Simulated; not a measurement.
Input:
A basis named .json is the Basis Set Exchange file of that set.

Input:
```yaml
crystal:
  periodic: [false, false, false]
  atoms:
    - {symbol: Sn, position_ang: [-0.13533936, -0.20004737, -0.10239354]}
    - {symbol: F, position_ang: [-1.15516598, 1.43207805, -0.02636242]}
    - {symbol: F, position_ang: [0.45204154, -0.53904553, 1.70030565]}
    - {symbol: F, position_ang: [1.45500976, 0.21834178, -1.10509022]}
basis:
  gaussian:
    orbitals: def2-TZVPPD.json
    fitting: {mean_field: def2-universal-jkfit, correlation: def2-TZVPPD-RIFIT.json}
total_charge: 1
magnetization: {spin_polarized: false}
correlation: {method: mp2, electrons: outside_noble_gas}
```

Q: Which total energy does the run end on?

A: -512.33219 Eh (RI-MP2/def2-TZVPPD). The basis has 176 functions.

This state (charge 1, singlet) is run at the relaxed geometry of the species with charge 0 and multiplicity 2.
